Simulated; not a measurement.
Reactions of C2H7BTe (`CB[Te]C`).

Isolated molecules relaxed with PBE0-D4/def2-TZVP; ΔE leaves out vibrations. CCSD(T)/CBS adds triple-zeta CCSD(T) − MP2 to the extrapolated MP2 energy (def2 sets, frozen cores). This one scheme is used for every species. Functionals use def2-TZVPP. def2 core potentials past Kr. For Sb, Te outer-core shells are correlated without core-valence functions, which leaves a few kJ/mol of doubt a bond. Scalar relativity is left out up to krypton. Each species was taken in one conformer, which may not be the lowest.

| reaction | r2SCAN-D4 (kJ/mol) |
| --- | --- |
| `CB[Te]C` + `CC[CH2][SbH2]` → `CB[CH2][SbH2]` + `CC[Te]C` | 32 |
| `CB[Te]C` + `[NH2][ZnH]` → `C[NH][ZnH]` + `CB[TeH]` | 54 |
| `CB[Te]C` + BH₃ → `B[Te]C` + `BC` | -11 |
| `CB[Te]C` + `CC=S` → `C[Te]C(C)=S` + `BC` | 71 |
| `CB[Te]C` + `CC[TeH]` → `CC[Te]C` + `B[Te]C` | 42 |
| `CB[Te]C` + `C[SiH](N)S` → `CN[SiH](C)S` + `CB[TeH]` | 48 |
| `CB[Te]C` + `O[SiH2]F` → `C[Te][SiH](O)F` + `BC` | 27 |
| `CB[Te]C` + `COCO` → `COCOC` + `B[Te]C` | 88 |
| `CB[Te]C` + `CC=N` → `C[Te]C(C)=N` + `BC` | 94 |

**Question.** Give the CCSD(T)/CBS values in the same order. (An estimate is asked.)

**Answer.** The program gave: 29, 61, -6, 77, 34, 53, 31, 88, 97 kJ/mol.

Largest T1 diagnostic: 0.016, for `[NH2][ZnH]`.

Wall-clock times of runs on species here: CCSD(T)/def2-TZVPP single point (19 runs), 0.85 s to 16 min each. They ran on 2 to 4 threads of various AMD EPYC, Arm Neoverse and Intel Xeon processors (where recorded), plus one NVIDIA H100 GPU for one of the runs. Some shared hosts and GPUs; development build.
